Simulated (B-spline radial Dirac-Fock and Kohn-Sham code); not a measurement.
The computed values come from a B-spline atomic structure program: independent-particle rates on relativistic LDA orbitals of the hole state (multipoles up to L = 3, Coulomb Auger matrix elements, transition energies from Dirac-Fock). Free neutral atoms.

Question: Order these holes by natural width, smallest first.
A. Am K (1s)
B. Lr L3 (2p3/2)
C. Yb M5 (3d5/2)
D. Fm K (1s)
E. Gd L2 (2p1/2)

Answer: C (1.49 eV), E (3.91 eV), B (11.3 eV), A (105 eV), D (129 eV).

Question: Order these holes by natural width, smallest first.
A. W L3 (2p3/2)
B. Rb L3 (2p3/2)
C. Ge L3 (2p3/2)
D. Cs K (1s)
E. Hs M4 (3d3/2)

Answer: C (0.864 eV), B (1.28 eV), A (4.81 eV), E (6.03 eV), D (12.0 eV).
